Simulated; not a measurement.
Input:

Input:
```yaml
crystal:
  periodic: [false, false, false]
  atoms:
    - {symbol: Os, position_ang: [0.07187706, -0.04944983, 0.07858670]}
    - {symbol: O, position_ang: [0.86079507, 0.45322953, -1.33546470]}
    - {symbol: O, position_ang: [-1.54362716, 0.01654383, 0.58889100]}
basis:
  gaussian:
    orbitals: def2-TZVPP
magnetization: {spin_polarized: true, initial_magnetization: 2}
correlation: {method: ccsd_t, electrons: outside_noble_gas}
```

### Question
Predict the final energy.

### Answer
-240.38154 Eh (CCSD(T)/def2-TZVPP). The basis has 118 functions.

This is triplet OsO₂ on an unrestricted Hartree–Fock reference that is a saddle point in the orbitals, chosen because it gave the lowest CCSD energy of the determinants tried. The T1 diagnostic is large (0.048), and the result depends on the reference: the lower, stable Hartree–Fock solution gives -240.36414 Eh at CCSD(T).

The spin state was set by rule; other spins were not relaxed.
